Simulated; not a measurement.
Born–Oppenheimer molecular dynamics of Cl₃GaH₂ (6 atoms, charge 0, multiplicity 1). It starts at the highest image of a converged band, a first-order saddle point between two minima.

The calculation used RKS PBE-D4/def2-SVP.

| Property | Result |
| --- | --- |
| ensemble | NVE (velocity Verlet) |
| time step | 0.5 fs |
| steps asked | 200 |
| starting velocities drawn for | 300 K |
| seed | 11036 |

First frame:

```xyz
6
Properties=species:S:1:pos:R:3
Ga -0.324 0.336 -0.266
H 1.355 0.064 -0.360
Cl -1.429 -0.469 -1.920
Cl -0.855 2.171 0.711
H 1.126 -0.692 0.449
Cl 0.126 -1.410 1.387
```

(1) What does the run give?

(2) What happens to the structure?

(3) How do temperature and energy run in time?

Results:

(1) The run went to its last step.

```yaml
steps_done: 200
time_covered: 100 fs
mean_temperature_over_the_second_half: 932 K
spread_of_the_potential_energy_over_the_second_half: 6.4 meV per atom
mean_potential_energy_of_the_second_half_above_the_start: -54.4 meV per atom
```

The conserved energy stayed within 0.033 meV per atom of its start (net change 0.015 meV per atom), so the integration is sound. The system heated up, since it started high on the potential surface and ran downhill. A run of 0.1 ps of so small a system gives no equilibrium averages. The orbitals stay closed-shell, which can raise the energy where a bond breaks towards radicals; this wasn't checked here.

(2) The step under study would form Ga1–Cl6, H2–H5 and break Ga1–H2, H5–Cl6. These pairs go: Ga1–Cl6 2.45 → 3.31 Å, H2–H5 1.13 → 3.67 Å, Ga1–H2 1.70 → 1.60 Å, H5–Cl6 1.55 → 1.29 Å. In the last frame they stand as before the step (other bonds may differ from the relaxed reactants and products). It ends as Cl2GaH + ClH. Pairs count as bonded within 1.25 times the sum of covalent radii (0.12 Å more for H–H). Another seed would give other details.

(3) 
| time (fs) | T (K) | potential energy less start (eV) | conserved less start (meV/atom) |
| --- | --- | --- | --- |
| 0.0 | 300 | 0.000 | 0.00 |
| 3.0 | 255 | 0.023 | 0.01 |
| 6.0 | 206 | 0.049 | 0.03 |
| 9.0 | 215 | 0.044 | 0.01 |
| 12.0 | 215 | 0.044 | 0.02 |
| 15.0 | 233 | 0.035 | 0.02 |
| 18.0 | 298 | 0.001 | 0.01 |
| 21.0 | 325 | -0.013 | 0.01 |
| 24.0 | 356 | -0.029 | 0.03 |
| 27.0 | 456 | -0.081 | 0.01 |
| 30.0 | 547 | -0.127 | 0.01 |
| 33.0 | 604 | -0.157 | 0.02 |
| 36.0 | 696 | -0.205 | 0.00 |
| 39.0 | 749 | -0.232 | 0.01 |
| 42.0 | 757 | -0.236 | 0.02 |
| 45.0 | 786 | -0.251 | 0.01 |
| 48.0 | 802 | -0.259 | 0.01 |
| 51.0 | 809 | -0.263 | 0.03 |
| 54.0 | 870 | -0.295 | 0.00 |
| 57.0 | 890 | -0.305 | 0.02 |
| 60.0 | 935 | -0.328 | 0.01 |
| 63.0 | 986 | -0.355 | 0.01 |
| 66.0 | 1005 | -0.364 | 0.01 |
| 69.0 | 1012 | -0.368 | 0.02 |
| 72.0 | 1050 | -0.388 | -0.01 |
| 75.0 | 1009 | -0.366 | 0.03 |
| 78.0 | 1009 | -0.366 | 0.00 |
| 81.0 | 980 | -0.351 | 0.01 |
| 84.0 | 941 | -0.331 | 0.01 |
| 87.0 | 917 | -0.319 | 0.02 |
| 90.0 | 903 | -0.312 | 0.00 |
| 93.0 | 846 | -0.282 | 0.03 |
| 96.0 | 852 | -0.286 | 0.00 |
| 99.0 | 803 | -0.260 | 0.02 |

The run took 5.6 min on 2 threads of Arm Neoverse V1, with other jobs on the host, peak memory 0.14 GiB.
